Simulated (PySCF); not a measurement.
Input for PySCF:
```python
from pyscf import gto, scf, dft

mol = gto.M(
    atom='''
O    -1.01613456   -0.43506422    0.00008010
C    -0.00172708    0.41293984   -0.00731108
O     1.15287091    0.11408067    0.00661676
H    -0.69904529   -1.35443854    0.01870322
H    -0.38448302    1.44466792   -0.02841162
''',
    basis='def2-svp',
    verbose=3,
)

mf = dft.RKS(mol)
mf.xc = 'tpss'
mf.kernel()
```

Task: Predict the total energy from TPSS/def2-SVP in PySCF.

Result: -189.6417 Eh

Task: Predict the HOMO energy from TPSS/def2-SVP.

Result: -6.59 eV

Task: Predict the dipole moment from TPSS/def2-SVP.

Result: 1.62 D
